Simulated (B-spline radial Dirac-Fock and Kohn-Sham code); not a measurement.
Calculated with a radial atomic solver, using multi-electron Dirac-Fock with separately optimised hole states, Breit and Lamb-shift corrections added in first order. Correlation and solid-state effects are left out.

**Question.** Identify the element and charge state from the binding energies below (tabulated ground configuration; the least bound level is included).

```tsv
level	binding energy (eV)
K	132075.1
L1	28330.8
L2	27463.4
M1	9957.9
M2	9575.9
M5	7627.3
N2,3	4369.1
```

**Answer.** Cm⁶²⁺: Z = 96 with 34 electrons, [Ar] 3d10 4s2 4p4. The hydrogen-like estimate √(E/Ry) = 98.5 for the K level lies 2.5 above Z (screening lowers it, relativity raises it); the outermost level, at 4369.1 eV, fixes the charge.

**Question.** Identify the element and charge state from the binding energies below (tabulated ground configuration; the least bound level is included).

```csv
level,binding energy (eV)
M1,8313.9
M4,5557.2
N1,2559.3
N3,1898.6
O1,881.1
O3,666.7
"O6,7",347.1
```

**Answer.** Lr¹⁷⁺: Z = 103 with 86 electrons, [Xe] 4f14 5d10 5f6 6s2.

**Question.** Identify the element and charge state from the binding energies below (tabulated ground configuration; the least bound level is included).

```
level  binding energy (eV)
   2s               1918.4
2p1/2               1742.8
2p3/2               1706.8
   3s                532.6
3p1/2                468.9
3p3/2                462.6
   3d                371.8
```

**Answer.** As¹²⁺: Z = 33 with 21 electrons, [Ar] 3d3.

**Question.** Identify the element and charge state from the binding energies below (tabulated ground configuration; the least bound level is included).

| level | binding energy (eV) |
| --- | --- |
| L1 | 32218.8 |
| L2 | 31243.9 |
| M1 | 10615.6 |
| M2 | 10177.3 |
| N3 | 4031.2 |
| N4 | 3720.3 |
| N5 | 3626.5 |

**Answer.** No⁵⁶⁺: Z = 102 with 46 electrons, [Kr] 4d10.
